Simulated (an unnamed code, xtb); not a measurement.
# C5H6ClN: 4 structures ranked

4 gas-phase structures of C5H6ClN, from a drawn sample of its isomers (lower ones may exist). Each was relaxed with GFN2-xTB:

A. `Cn1ccc(Cl)c1`, a singlet
B. `N#C[C@H]1C[C@@H](Cl)C1`, a singlet
C. `CC(C)=C(Cl)C#N`, a singlet
D. `N#C[C@H]1C[C@H](Cl)C1`, a singlet

Task: Make a reasoned guess at their ranking by r2SCAN-D4/def2-SVP//GFN2-xTB single-point energy.

Result: Calculated order at r2SCAN-D4/def2-SVP//GFN2-xTB: A (0.0), C (57.9), B (88.3), D (89.5) kJ/mol. Less than 1 kcal/mol parts B and D, so the order within that pair means little.

Energies above the lowest of each column, in kJ/mol; the last columns are at r2SCAN-D4/def2-SVP geometries and were run for some of them only (a dash: not run or not comparable):

```json
{"structure": "A", "GFN2-xTB": "0.0", "HF/STO-3G": "34.7", "r2SCAN-D4/def2-SVP//GFN2-xTB": "0.0", "r2SCAN-D4/def2-SVP": "0.0", "CCSD(T)/def2-SVP + ΔMP2/def2-TZVPP": "0.0"}
{"structure": "C", "GFN2-xTB": "145.5", "HF/STO-3G": "70.4", "r2SCAN-D4/def2-SVP//GFN2-xTB": "57.9", "r2SCAN-D4/def2-SVP": "57.7", "CCSD(T)/def2-SVP + ΔMP2/def2-TZVPP": "18.7"}
{"structure": "B", "GFN2-xTB": "139.7", "HF/STO-3G": "0.0", "r2SCAN-D4/def2-SVP//GFN2-xTB": "88.3", "r2SCAN-D4/def2-SVP": "84.5", "CCSD(T)/def2-SVP + ΔMP2/def2-TZVPP": "38.2"}
{"structure": "D", "GFN2-xTB": "138.7", "HF/STO-3G": "2.0", "r2SCAN-D4/def2-SVP//GFN2-xTB": "89.5", "r2SCAN-D4/def2-SVP": "–", "CCSD(T)/def2-SVP + ΔMP2/def2-TZVPP": "–"}
```

CCSD(T)/def2-SVP + ΔMP2/def2-TZVPP puts A lowest of those it was run on; HF/STO-3G picks B. C keeps a small imaginary mode. Frequencies (GFN2-xTB) were run for A, B, C alone. ΔMP2 is the change of the MP2 energy from the smaller to the larger basis.

Over these structures GFN2-xTB departs from r2SCAN-D4/def2-SVP//GFN2-xTB by 23.5 kJ/mol on average once a common shift is removed. The r2SCAN-D4/def2-SVP//GFN2-xTB energy: about 1.9 s on a shared host (unnamed code, xtb 6.7.1).

Hardware for the timed runs behind this: 4 threads of Arm Neoverse V1. The machines were shared with other jobs. The unnamed code was a development build.
